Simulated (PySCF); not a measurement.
Constitutional and geometric isomers with formula CH4B2O. All species are isolated molecules in the gas phase. One relaxed conformer stands for each flexible species; it need not be the lowest. Strings in code marks are SMILES.

These are B3LYP-D3(BJ)/def2-TZVP run with PySCF 2.14.0 values and carry that method's errors. B3LYP has the VWN-RPA correlation part, as in Gaussian. Excitations are Tamm–Dancoff values on a coarser integration grid. The basis has no diffuse functions, so Rydberg states are missing or too high.

| species | S1–T1 gap (TDA) (eV) | HOMO–LUMO gap (eV) | LUMO (eV) | S1 excitation (TDA) (eV) | S1 oscillator strength |
|---|---|---|---|---|---|
| `OC1BB1` | 1.11 | 5.71 | -1.03 | 4.53 | 0.005 |
| `B(BC)=O` | 0.60 | 6.44 | -2.98 | 5.06 | 0.000 |
| `C=BBO` | 0.38 | 4.89 | -1.79 | 3.37 | 0.000 |
| `B=BOC` | -3.61 | 1.64 | -3.16 | ___ | 0.000 |
| `C(O)B=B` | -2.76 | 1.60 | -4.01 | 0.08 | 0.000 |
| `O(/C=B/[H])B` | 0.48 | 3.90 | -2.37 | 2.32 | ___ |
| `B(=C)OB` | 0.98 | 4.33 | -1.67 | 4.05 | ___ |
| `BCB=O` | 0.64 | 7.13 | ___ | 5.84 | 0.001 |
| `B1BOC1` | 0.90 | ___ | ___ | ___ | ___ |
| `BB1CO1` | ___ | 5.31 | ___ | ___ | 0.088 |
| `BBC=O` | 0.65 | 4.65 | ___ | ___ | 0.021 |

Question: Fill in the missing entries.

Answer: 
- `B=BOC`, S1 excitation (TDA) (eV): 0.12
- `O(/C=B/[H])B`, S1 oscillator strength: 0.000
- `B(=C)OB`, S1 oscillator strength: 0.228
- `BCB=O`, LUMO (eV): -2.28
- `B1BOC1`, HOMO–LUMO gap (eV): 4.59
- `B1BOC1`, LUMO (eV): -2.79
- `B1BOC1`, S1 excitation (TDA) (eV): 3.27
- `B1BOC1`, S1 oscillator strength: 0.003
- `BB1CO1`, S1–T1 gap (TDA) (eV): 0.91
- `BB1CO1`, LUMO (eV): -2.44
- `BB1CO1`, S1 excitation (TDA) (eV): 4.58
- `BBC=O`, LUMO (eV): -2.38
- `BBC=O`, S1 excitation (TDA) (eV): 3.68
